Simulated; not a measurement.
Values are calculated unless marked as measured or tabulated.
The nuclear charge of the actinium ion Ac+ is varied continuously with 88 electrons held in [Rn] 7s2. Level of theory: Dirac Kohn-Sham, BLYP, spin-unpolarised, spherical densities, finite nucleus; Fermi nuclear charge, rms radius 5.6697 fm (a radial shooting solver on a logarithmic mesh with Libxc functionals). By the Hellmann-Feynman theorem dE/dZ = E(electron-nucleus)/Z, the electronic potential at the nucleus (averaged over a nucleus of fixed radius).

Z	E (hartree)	E(electron-nucleus)/Z (hartree)	HOMO	e(HOMO) (eV)	<r> HOMO (bohr)
88	-25040.0882	-727.402	7s1/2	-3.131	4.744
88.2	-25185.8487	-730.204	7s1/2	-4.205	4.537
88.4	-25332.1702	-733.012	7s1/2	-5.347	4.359
88.6	-25479.0539	-735.827	7s1/2	-6.550	4.205
88.8	-25626.5012	-738.648	7s1/2	-7.811	4.068
89	-25774.5135	-741.476	7s1/2	-9.127	3.946
89.2	-25923.0920	-744.311	7s1/2	-10.495	3.835
89.4	-26072.2384	-747.153	7s1/2	-11.912	3.734
89.6	-26221.9539	-750.003	7s1/2	-13.378	3.641
89.8	-26372.2402	-752.861	7s1/2	-14.890	3.555
90	-26523.0986	-755.726	7s1/2	-16.448	3.475

The central difference of E at Z = 89 is -741.477 hartree, to compare with the third column; the second derivative is -14.2 hartree.

Timing: 11 timed runs behind this took 0.16 s of wall time each, on one thread (processor not recorded).
